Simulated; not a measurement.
Task: Name a neutral molecule of C, I, O and H with size of the dipole moment (B3LYP/def2-TZVPP) between 1.95 and 2.25 D and HOMO–LUMO gap (B3LYP/def2-TZVPP) between 5.75 and 6.05 eV (PBE0-D4/def2-TZVP geometry).

Result: `IC1CO1` (2.04 D, 6.02 eV). Other molecules can fit too; these were computed, each in one conformer that needn't be the lowest.

B3LYP here is the variant with VWN-RPA as its local correlation; programs differ in this.

Wall times of runs on this molecule (7 atoms): PBE0-D4/def2-TZVPP single point, 3.4 s; PBE0-D4/def2-TZVP vibrational analysis, 2 min. They ran on 2 threads of Arm Neoverse V1. The hosts were shared, and the program was a development build.
